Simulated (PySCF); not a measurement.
A series of related molecules.

All values: PBE0/pcSseg-1 (PySCF) at GFN2-xTB geometries, gas phase, one conformer each.

Problem. Rank by LUMO energy, lowest first.
A. `CC#CC#CCC[SiH](C)C`
B. `C#CCC[SiH](C)C`
C. `C[SiH](CCC#CC[SiH3])C`
D. `CC(=O)C#CCC[SiH](C)C`
E. `CC#CCC[SiH](C)C`
F. `C[SiH](C)CCC#CC#N`

Solution. D (-1.31 eV), F (-1.03 eV), A (-0.06 eV), C (0.70 eV), B (1.08 eV), E (1.23 eV).

All values together:

```json
{"SMILES": "C#CCC[SiH](C)C", "change": "parent", "formula": "C6H12Si", "μ (D)": "0.99", "HOMO (eV)": "-7.57", "LUMO (eV)": "1.08", "lowest IAO charge (e)": "-0.720 (C)", "highest IAO charge (e)": "+0.923 (Si)", "lowest Hirshfeld charge (e)": "-0.215 (C)", "highest Hirshfeld charge (e)": "+0.383 (Si)"}
{"SMILES": "C[SiH](C)CCC#CC[SiH3]", "change": "H on C replaced by CH2SiH3", "formula": "C7H16Si2", "μ (D)": "0.38", "HOMO (eV)": "-6.98", "LUMO (eV)": "0.70", "lowest IAO charge (e)": "-0.719 (C)", "highest IAO charge (e)": "+0.924 (Si)", "lowest Hirshfeld charge (e)": "-0.219 (C)", "highest Hirshfeld charge (e)": "+0.379 (Si)"}
{"SMILES": "CC#CC#CCC[SiH](C)C", "change": "H on C replaced by propynyl", "formula": "C9H14Si", "μ (D)": "0.61", "HOMO (eV)": "-6.66", "LUMO (eV)": "-0.06", "lowest IAO charge (e)": "-0.720 (C)", "highest IAO charge (e)": "+0.923 (Si)", "lowest Hirshfeld charge (e)": "-0.215 (C)", "highest Hirshfeld charge (e)": "+0.383 (Si)"}
{"SMILES": "CC#CCC[SiH](C)C", "change": "H on C replaced by CH3", "formula": "C7H14Si", "μ (D)": "0.55", "HOMO (eV)": "-7.04", "LUMO (eV)": "1.23", "lowest IAO charge (e)": "-0.720 (C)", "highest IAO charge (e)": "+0.922 (Si)", "lowest Hirshfeld charge (e)": "-0.216 (C)", "highest Hirshfeld charge (e)": "+0.381 (Si)"}
{"SMILES": "C[SiH](C)CCC#CC#N", "change": "H on C replaced by CN", "formula": "C7H11NSi", "μ (D)": "5.84", "HOMO (eV)": "-8.13", "LUMO (eV)": "-1.03", "lowest IAO charge (e)": "-0.721 (C)", "highest IAO charge (e)": "+0.925 (Si)", "lowest Hirshfeld charge (e)": "-0.214 (C)", "highest Hirshfeld charge (e)": "+0.387 (Si)"}
{"SMILES": "CC(=O)C#CCC[SiH](C)C", "change": "H on C replaced by COCH3", "formula": "C8H14OSi", "μ (D)": "3.71", "HOMO (eV)": "-7.48", "LUMO (eV)": "-1.31", "lowest IAO charge (e)": "-0.720 (C)", "highest IAO charge (e)": "+0.924 (Si)", "lowest Hirshfeld charge (e)": "-0.234 (O)", "highest Hirshfeld charge (e)": "+0.385 (Si)"}
{"SMILES": "C[SiH](C)CCC#CCCl", "change": "H on C replaced by CH2Cl", "formula": "C7H13ClSi", "μ (D)": "2.76", "HOMO (eV)": "-7.50", "LUMO (eV)": "-0.11", "lowest IAO charge (e)": "-0.721 (C)", "highest IAO charge (e)": "+0.923 (Si)", "lowest Hirshfeld charge (e)": "-0.216 (C)", "highest Hirshfeld charge (e)": "+0.383 (Si)"}
```

Conformers: `[CH:1]#[C:2][CH2:3][CH2:4][SiH:5]([CH3:6])[CH3:7]` with C2–C3–C4–Si5 -179°, C3–C4–Si5–C6 176°; `[CH3:1][SiH:2]([CH3:3])[CH2:4][CH2:5][C:6]#[C:7][CH2:8][SiH3:9]` with C1–Si2–C4–C5 173°, Si2–C4–C5–C6 73°; `[CH3:1][C:2]#[C:3][C:4]#[C:5][CH2:6][CH2:7][SiH:8]([CH3:9])[CH3:10]` with C5–C6–C7–Si8 178°, C6–C7–Si8–C9 -176°; `[CH3:1][C:2]#[C:3][CH2:4][CH2:5][SiH:6]([CH3:7])[CH3:8]` with C3–C4–C5–Si6 179°, C4–C5–Si6–C7 -176°; `[CH3:1][SiH:2]([CH3:3])[CH2:4][CH2:5][C:6]#[C:7][C:8]#[N:9]` with C1–Si2–C4–C5 -64°, Si2–C4–C5–C6 -178°; `[CH3:1][C:2](=[O:3])[C:4]#[C:5][CH2:6][CH2:7][SiH:8]([CH3:9])[CH3:10]` with C5–C6–C7–Si8 180°, C6–C7–Si8–C9 -64°; `[CH3:1][SiH:2]([CH3:3])[CH2:4][CH2:5][C:6]#[C:7][CH2:8][Cl:9]` with C1–Si2–C4–C5 179°, Si2–C4–C5–C6 -177°.

Problem. Give the shifts from the parent, `C#CCC[SiH](C)C`.

Solution. 
```json
{"SMILES": "C[SiH](C)CCC#CC[SiH3]", "change in μ (D)": "-0.61", "change in HOMO (eV)": "+0.59", "change in LUMO (eV)": "-0.38"}
{"SMILES": "CC#CC#CCC[SiH](C)C", "change in μ (D)": "-0.38", "change in HOMO (eV)": "+0.91", "change in LUMO (eV)": "-1.14"}
{"SMILES": "CC#CCC[SiH](C)C", "change in μ (D)": "-0.44", "change in HOMO (eV)": "+0.53", "change in LUMO (eV)": "+0.15"}
{"SMILES": "C[SiH](C)CCC#CC#N", "change in μ (D)": "+4.85", "change in HOMO (eV)": "-0.56", "change in LUMO (eV)": "-2.11"}
{"SMILES": "CC(=O)C#CCC[SiH](C)C", "change in μ (D)": "+2.72", "change in HOMO (eV)": "+0.09", "change in LUMO (eV)": "-2.39"}
{"SMILES": "C[SiH](C)CCC#CCCl", "change in μ (D)": "+1.77", "change in HOMO (eV)": "+0.07", "change in LUMO (eV)": "-1.19"}
```

Cost: 7 timed runs behind this (PBE0/pcSseg-1 NMR shielding; inputs of 19 to 25 atoms) needed 46 s to 2.2 min of wall time each (median 92 s), on one thread of Arm Neoverse N1 or Arm Neoverse V2 (where recorded). Some hosts were shared, so the times are rough.
